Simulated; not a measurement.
Reactions of C6H5Li (`[Li][c]1ccccc1`).

Calculated with an electronic-structure code (gas phase, PBE0-D4/def2-TZVP geometries, no zero-point term in ΔE). CBS: MP2 limit from def2 TZ/QZ plus the TZ coupled-cluster correction, frozen cores. This one scheme is used for every species. DFT in def2-TZVPP. Elements past krypton have def2 core potentials. For Br, I, Li outer-core shells are correlated without core-valence functions, which leaves a few kJ/mol of doubt a bond. Scalar relativity is left out up to krypton. Each species was taken in one conformer, which may not be the lowest.

```tsv
reaction	CCSD(T)/CBS(def2) (kcal/mol)
`[Li][c]1ccccc1` + CH₃SH → `[Li][S]C` + benzene	-37.9
`[Li][c]1ccccc1` + `[Li][OH]` → `[Li][O][Li]` + benzene	?
`[Li][c]1ccccc1` + CH₃SH → `CSc1ccccc1` + `[LiH]`	5.0
`[Li][c]1ccccc1` + `O=C/C=C\O` → `[Li-]1[O]C=CC=[O+]1` + benzene	-74.8
`[Li][c]1ccccc1` + HBr → `Brc1ccccc1` + `[LiH]`	?
`[Li][c]1ccccc1` + CH₃OH → `[Li][O]C` + benzene	-38.3
`[Li][c]1ccccc1` + HI → `[Li][I]` + benzene	-67.8
```

Q: Fill in the missing values. (Estimate.)

A: The calculation gave: `[Li][c]1ccccc1` + `[Li][OH]` → `[Li][O][Li]` + benzene: -19.3 kcal/mol; `[Li][c]1ccccc1` + HBr → `Brc1ccccc1` + `[LiH]`: +9.8 kcal/mol.

Largest T1 diagnostic: 0.021, for `[Li][O][Li]`.

Wall times of runs on species here: PBE0-D4/def2-TZVP vibrational analysis (14 runs), 1.3 s to 3.9 min each. They ran on 2 to 4 threads of AMD EPYC 7R13 or Intel Xeon 6975P-C (where recorded), plus one NVIDIA H100 GPU for one of the runs. Some shared hosts and GPUs; development build.
